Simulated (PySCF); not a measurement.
Simulated characterisation data

PySCF calculation with geometry: GFN2-xTB, shieldings: GIAO PBE0/pcSseg-1 and spin–spin couplings from B3LYP/pcJ-1 (spin–dipole term left out of most H,H and C,H couplings); no solvent, one computed conformer, fast rotation and ring inversion assumed for equivalent nuclei, relativity neglected.

Scale: TMS for ¹H, ¹³C (reference shieldings calculated alike). Multiplet labels drop J under 1 Hz and among equivalent protons, and merge close values. Unscaled 3J(H,H) run several per cent high. Splittings of carbon signals by F and P are missing where no couplings were computed. Where no couplings were computed, multiplicities follow the n + 1 count of equivalent neighbours, and m marks all less simple cases (inequivalent or close neighbours, rings, F or P nearby). Shifts are as computed. Against solution values, carbons near 30 ppm lie about +3 ppm off and those near 130 ppm about +5 ppm. Of 1211 compounds with measured shifts, 218 miss one by over three times the rms of a fit or turn the order of signals round; such compounds aren't used in these exercises.

**1.** SMILES C1(CCC)=C(F)N(C)CC1, C$_{8}$H$_{14}$FN. ¹H NMR (500 MHz, computed): δ 3.08 (m, 2H), 2.53 (s, 3H), 2.52 (m, 2H), 2.02 (t, 2H), 1.38 (m, 2H), 1.06 (t, 3H). ¹³C{¹H} NMR (computed): δ 164.8, 89.7, 52.4, 36.5, 32.0, 29.8, 27.9, 17.0.

**2.** `COC(OC)OC`, C$_{4}$H$_{10}$O$_{3}$. ¹H NMR (500 MHz, computed): δ 5.12 (s, 1H), 3.50 (s, 9H). ¹³C{¹H} NMR (computed): δ 120.3, 53.3.

Wall time of the runs: PBE0/pcSseg-1 NMR shielding (2 runs, 17 to 24 atoms), 17 to 54 s each; B3LYP/pcJ-1 indirect spin-spin coupling (17 atoms), 62 s. They ran on one thread of Arm Neoverse V2 (where recorded). The times give a sense of scale, and aren't a controlled comparison. Some hosts were shared with other jobs, which can slow a run.
